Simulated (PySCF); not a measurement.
Isomers of C5H9FSi2, mass 144.023 u with the commonest isotopes. Theory: CAM-B3LYP/def2-SVPD in PySCF (dipole) on a GFN2-xTB geometry, gas phase. One conformer each, none proved a minimum here; rigid rotors.

**Question.** Order these by rotational constant C, largest first.
A. `[CH3:1][C:2]1=[CH:3][SiH2:4][CH:5]=[CH:6][Si@@H:7]1[F:8]` with C2–C3–Si4–C5 18°, C3–Si4–C5–C6 -18°, C5–C6–Si7–F8 137°, C1–C2–Si7–C6 161°
B. `CC#C[Si@H]1C[Si@@H](F)C1`
C. `[CH:1]#[C:2][C@@H:3]1[CH2:4][CH2:5][SiH2:6][Si@H:7]1[F:8]` with C2–C3–C4–C5 -70°, C3–C4–C5–Si6 -54°, C4–C5–Si6–Si7 29°, C5–Si6–Si7–F8 -112°

**Answer.** C (943.9 MHz), A (817.1 MHz), B (633.3 MHz).

**Question.** Order these by out-of-plane moment Σ m c² = (Ia + Ib − Ic)/2, smallest first.
A. `CC#C[Si@H]1C[Si@@H](F)C1`
B. `[CH3:1][C:2]1=[CH:3][SiH2:4][CH:5]=[CH:6][Si@@H:7]1[F:8]` with C2–C3–Si4–C5 18°, C3–Si4–C5–C6 -18°, C5–C6–Si7–F8 137°, C1–C2–Si7–C6 161°
C. `[CH:1]#[C:2][C@@H:3]1[CH2:4][CH2:5][SiH2:6][Si@H:7]1[F:8]` with C2–C3–C4–C5 -70°, C3–C4–C5–Si6 -54°, C4–C5–Si6–Si7 29°, C5–Si6–Si7–F8 -112°

**Answer.** B (18.40 u·Å²), A (60.24 u·Å²), C (78.13 u·Å²).

**Question.** Order these by rotational constant A, largest first.
A. `[Si@H]1(C#CC)C[Si@@H](F)C1`
B. `[CH3:1][C:2]1=[CH:3][SiH2:4][CH:5]=[CH:6][Si@@H:7]1[F:8]` with C2–C3–Si4–C5 18°, C3–Si4–C5–C6 -18°, C5–C6–Si7–F8 137°, C1–C2–Si7–C6 161°
C. `[CH:1]#[C:2][C@@H:3]1[CH2:4][CH2:5][SiH2:6][Si@H:7]1[F:8]` with C2–C3–C4–C5 -70°, C3–C4–C5–Si6 -54°, C4–C5–Si6–Si7 29°, C5–Si6–Si7–F8 -112°

**Answer.** A (2499 MHz), B (2005 MHz), C (1715 MHz).

```
                    SMILES  point group  Ia (u·Å²)  Ib (u·Å²)  Ic (u·Å²)      κ  μa (D)  μb (D)  μc (D)
   CC1=C[SiH2]C=C[Si@@H]1F           C1     252.12     403.18     618.51  -0.27    1.16    0.64    0.50
C#C[C@@H]1CC[SiH2][Si@H]1F           C1     294.74     396.92     535.40  -0.15    0.73    1.49    0.24
  CC#C[Si@H]1C[Si@@H](F)C1            –     202.27     716.27     798.05  -0.92    1.43    1.05    0.00
```

Timing: 3 timed runs behind this (TDDFT CAM-B3LYP/def2-SVPD; inputs of 17 atoms) needed 78 s to 2.1 min of wall time each, on one thread of various Arm Neoverse and Intel Xeon processors. The hosts were shared, so the times are rough.
